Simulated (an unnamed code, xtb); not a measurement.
One start relaxed at several levels (xtb for GFN2-xTB, else the unnamed code in def2-TZVP; correlated levels with the program's default frozen cores; the unnamed code runs unrestricted): [GeH2]+, start shape: linear.

```xyz
3

Ge     0.0000     0.0000     0.0000
H      0.4847     1.0274     1.0814
H     -0.4847    -1.0274    -1.0814
```
Charge +1, spin multiplicity 2.

The start has about D∞h symmetry, which a relaxation tends to keep; saddle points are then followed down their imaginary modes, and whether a run stops on one can hang on numerical noise. Bonds are judged by distance (1.2 times the sum of covalent radii, 1.32 for bridging hydrogen, 1.5 where pieces are held stiffly; atoms across a flat four-ring of two O, N, S or halogen bridges, and doubly bridged s-block atoms, are not joined).

The multiplicity alone is fixed; the levels may sit in different spatial states.

| level | first stationary point | lowering from it (kcal/mol) | final structure | point group | Ge–H bonds (Å) | lowest mode (cm⁻¹) | rough cost (core-s, shared machine) |
|---|---|---|---|---|---|---|---|
| GFN2-xTB | saddle of order 2, 272i, 272i cm⁻¹ | 6.4 | same bonds, bent, 115° | C2v | 1.653 | 577 | - |
| HF | first-order saddle, 1451i cm⁻¹ | 23.9 | same bonds, bent, 121° | C2v | 1.532 | 889 | 10 |
| r2SCAN0 | first-order saddle, 1217i cm⁻¹ | 20.2 | same bonds, bent, 121° | C2v | 1.539 | 841 | 30 |
| MP2 | first-order saddle, 1350i cm⁻¹ | 20.6 | same bonds, bent, 121° | C2v | 1.531 | 848 | 20 |
| CCSD(T) | first-order saddle, 1296i cm⁻¹ | 20.1 | same bonds, bent, 121° | C2v | (withheld) | (withheld) | 200 |

**Question.** Estimate the withheld CCSD(T) entries.

**Answer.** 
- CCSD(T), Ge–H bonds (Å): 1.545
- CCSD(T), lowest mode (cm⁻¹): 825

GFN2-xTB: This xTB method has no spin polarisation; the multiplicity only sets the occupations.
HF: At the end point <S²> = 0.76.
HF, r2SCAN0, MP2, CCSD(T): At the first point: This linear structure has bending modes that are not degenerate, as happens for one component of a Π or Δ state; one real determinant describes such a state only in part.
HF, r2SCAN0, MP2, CCSD(T): At the first point: The multiplicity was held at 2; other spin states were not compared, and one may lie lower.
r2SCAN0: At the end point <S²> = 0.75.
MP2, CCSD(T): At the end point <S²> of the reference = 0.76.
